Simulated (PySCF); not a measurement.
## `Cc1ccnnc1C1CCC1`: 4 charge schemes on one density

C9H12N2.
Cartesian coordinates in Å at the GFN2-xTB level; atoms count from 1:
```xyz
23
C9H12N2 angstrom
C     -1.614   -1.726    0.074
C     -1.581   -0.235    0.011
C     -2.719    0.529    0.187
C     -2.589    1.915    0.125
N     -1.435    2.509   -0.095
N     -0.361    1.799   -0.270
C     -0.387    0.479   -0.229
C      0.916   -0.231   -0.409
C      1.577   -0.742    0.894
C      2.894   -0.079    0.470
C      2.158    0.638   -0.671
H     -0.934   -2.087    0.844
H     -1.296   -2.154   -0.877
H     -2.619   -2.078    0.297
H     -3.679    0.069    0.373
H     -3.436    2.572    0.261
H      0.800   -1.031   -1.145
H      1.142   -0.290    1.783
H      1.608   -1.823    1.021
H      3.634   -0.796    0.119
H      3.355    0.567    1.214
H      2.599    0.540   -1.660
H      1.958    1.686   -0.466
```

Density: PBE0/pcSseg-1 (PySCF); schemes: Mulliken, IAO, Hirshfeld and ESP-fitted. Geometry: GFN2-xTB, one conformer, isolated molecule.

At which atom do the 4 schemes differ most?

At C2: from -0.354 (Mulliken) to +0.322 e (ESP-fitted), 0.676 e apart.

Do the Mulliken, IAO, Hirshfeld and ESP-fitted schemes agree on where the charge is lowest?

The schemes don't all agree: Mulliken C8 (-0.372); IAO C1 (-0.428); Hirshfeld N5 (-0.118); ESP-fitted C3 (-0.572).

Give the atomic charges in each scheme.

In e:

```tsv
atom	environment	Mulliken	IAO	Hirshfeld	ESP-fitted
C1	benzylic-type carbon	-0.107	-0.428	-0.111	-0.538
C2	substituted aromatic carbon	-0.354	+0.014	+0.018	+0.322
C3	aromatic CH carbon	-0.041	-0.164	-0.045	-0.572
C4	aromatic CH next to a ring nitrogen	+0.128	-0.039	+0.004	+0.560
N5	pyridine-type nitrogen	-0.218	-0.160	-0.118	-0.527
N6	pyridine-type nitrogen	-0.287	-0.169	-0.089	-0.085
C7	substituted aromatic carbon	+0.263	+0.109	+0.061	+0.112
C8	benzylic-type carbon	-0.372	-0.130	-0.029	+0.074
C9	four-membered-ring carbon	-0.150	-0.264	-0.070	-0.064
C10	four-membered-ring carbon	-0.227	-0.264	-0.070	-0.012
C11	four-membered-ring carbon	-0.089	-0.266	-0.076	+0.038
H12	methyl hydrogen	+0.147	+0.160	+0.052	+0.140
H13	methyl hydrogen	+0.141	+0.159	+0.052	+0.148
H14	methyl hydrogen	+0.124	+0.151	+0.051	+0.177
H15	aromatic hydrogen	+0.079	+0.156	+0.057	+0.209
H16	aromatic hydrogen	+0.101	+0.164	+0.057	-0.004
H17	methine hydrogen	+0.128	+0.136	+0.040	+0.012
H18	methylene hydrogen	+0.118	+0.138	+0.037	+0.043
H19	methylene hydrogen	+0.123	+0.131	+0.035	+0.007
H20	methylene hydrogen	+0.113	+0.134	+0.037	+0.006
H21	methylene hydrogen	+0.122	+0.137	+0.039	+0.013
H22	methylene hydrogen	+0.118	+0.134	+0.037	-0.017
H23	methylene hydrogen	+0.141	+0.162	+0.030	-0.043
```

Mean size of the charges over all atoms: IAO 0.164 e, ESP-fitted 0.162 e, Mulliken 0.161 e, Hirshfeld 0.053 e. Each set sums to the total charge, 0, to within 0.001 e. The Hirshfeld scheme weights the molecular density at each point by an atom's share of the summed free-atom densities. The Mulliken scheme counts on each atom the diagonal of the density matrix times the overlap matrix over that atom's basis functions.

How closely do the schemes follow one another over all atoms?

Correlation coefficient and root-mean-square difference: IAO with Hirshfeld 0.94, 0.128 e; Mulliken with Hirshfeld 0.74, 0.143 e; Mulliken with IAO 0.71, 0.138 e; Hirshfeld with ESP-fitted 0.61, 0.222 e; IAO with ESP-fitted 0.50, 0.226 e; Mulliken with ESP-fitted 0.26, 0.270 e.

How many electrons does the Mulliken scheme count on C4?

Z − q = 6 − (+0.128) = 5.872.

Run time: the PBE0/pcSseg-1 NMR shielding run behind this (23 atoms in its input) needed 67 s of wall time on one thread of Arm Neoverse V2, with a peak memory of 1.1 GiB. The host was shared, so the time is rough.
